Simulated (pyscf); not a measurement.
Single points on ωB97X-D3(BJ)/def2-SVP structures (PySCF, gas phase). MP2 and CC: frozen core, UHF for open shells. ΔMP2 is the change of the MP2 total energy from the triple- to the quadruple-zeta basis.

Problem. Estimate by transition-state theory (the high-pressure limit) the rate constant of HSe–Ge:–SeH [singlet] → :Ge=Se [singlet] + H₂Se (singlet surface; Ge–Se, H–Se broken, H–Se formed) at 1200 K, with CCSD(T)/def2-TZVPP + ΔMP2(QZVPP) energies (ideal gas, 1 atm, RRHO with modes under 100 cm⁻¹ raised to 100, one conformer, R ln 2 for chiral ones without a mode under 150 cm⁻¹; no tunnelling).

Solution. The electronic barrier is 26.8 kcal/mol and the thermal terms add -1.5, so ΔG‡ = 25.3 kcal/mol. With k_BT/h = 2.50e+13 s⁻¹ and RT = 2.385 kcal/mol, k = 6.1e+08 s⁻¹; so small a molecule is far into fall-off at 1 atm, where the true rate is lower. Wigner's tunnelling factor for 1105i cm⁻¹ would be 1.07. A shift of 1 kcal/mol in the barrier changes k by a factor 1.5. On the product side the descent ends in a complex, 5.9 kcal/mol under the separated species and 10.9 kcal/mol under the saddle at ωB97X-D3(BJ)/def2-TZVP. At ωB97X-D3(BJ)/def2-TZVP the barrier from the zero used here is 31.4 kcal/mol. This is the saddle that the search found; another between the same sides may lie lower. The CCSD(T) − MP2 part came from the unnamed code, without density fitting, on the same reference. The frozen core leaves the outer d or s,p core shells of the metals and heavy elements correlated in the MP2 and CC values, and def2-TZVPP describes them poorly, which can shift differences by a few kcal/mol. Elements up to Kr have no core potential and no relativistic terms here.
